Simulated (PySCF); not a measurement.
One ligand changed at a time: L-Au-X. Gas-phase values, no solvent. One relaxed conformer stands for each flexible species; it need not be the lowest. Multiplicities are imposed; where one is given, others were not computed.

The numbers are results of TPSSh-D3(BJ)/def2-TZVP // PBE-D3(BJ)/def2-SVP (PySCF), not measurements. All candidates: neutral, multiplicity 1. 

```yaml
HOMO–LUMO gap: 4.52 eV
HOMO: -6.13 eV
LUMO: -1.61 eV
```

Identify which member has these values.
(A) [Au(H2O)(CN)]
(B) [Au(CNH)(OH)]
(C) [Au(H2O)(CH3)]
(D) [Au(H2O)(F)]

B, [Au(CNH)(OH)]. The others give [Au(H2O)(CN)]: 5.23 eV, -7.27 eV, -2.05 eV; [Au(H2O)(F)]: 4.72 eV, -6.71 eV, -1.99 eV; [Au(H2O)(CH3)]: 4.81 eV, -5.88 eV, -1.07 eV
